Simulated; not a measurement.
Values are calculated unless marked as measured or tabulated.
Md4+, configuration [Rn] 5f11. Code: a radial shooting solver on a logarithmic mesh with Libxc functionals. Model: scalar-relativistic Kohn-Sham, SCAN, spin-polarised, spherical densities, finite nucleus; open shells are filled with parallel spins first (spin-orbit coupling, left out, can overturn this in heavy ions); meta-GGA in the generalised Kohn-Sham scheme; Fermi nuclear charge, rms radius 5.89 fm (estimated from 0.836 A^(1/3) + 0.57 fm).

Normalised radial functions P(r) = r R(r), r in bohr:

```
   r/bohr * 6s up, o 6p up (the largest magnitude, 1.04, reaches the edge; | marks zero, & curves that meet)
0.0006644                             o *
0.0008933                             o *
 0.001191                             o  *
 0.001589                             o  *
 0.002136                             o   *
 0.002849                             o   *
   0.0038                             |o  *
  0.00511                             |o  *
 0.006815                             | o*
  0.00909                             | &
  0.01212                             *  o
   0.0163                           * |   o
  0.02174                         *   |    o
    0.029                       *     |    o
  0.03898                        *    |  o
  0.05199                            *o
  0.06935                         o   |    *
  0.09324                      o      |       *
   0.1244                         o   |   *
   0.1659                       *     |  o
    0.223                  *          |        o
   0.2974                            *|    o
   0.3967                      o      |             *
   0.5333                o            |            *
   0.7113                      *   o  |
   0.9487   *                         |              o
    1.276  *                          |                        o
    1.701             *               |                     o
    2.269                       *     |          o
    3.051                            *|   o
    4.069                             *o
```

6s up: eigenvalue -108.00 eV, 5 radial nodes at r = 0.0128, 0.0542, 0.140, 0.305, 0.649 bohr, <r> = 1.21 bohr, 90 % of the charge inside 1.71 bohr. 6p up: eigenvalue -69.280 eV, 4 radial nodes at r = 0.0524, 0.148, 0.337, 0.744 bohr, <r> = 1.49 bohr, 90 % of the charge inside 2.12 bohr.

Cost: the calculation behind this took 0.29 s of wall time on one thread (processor not recorded).
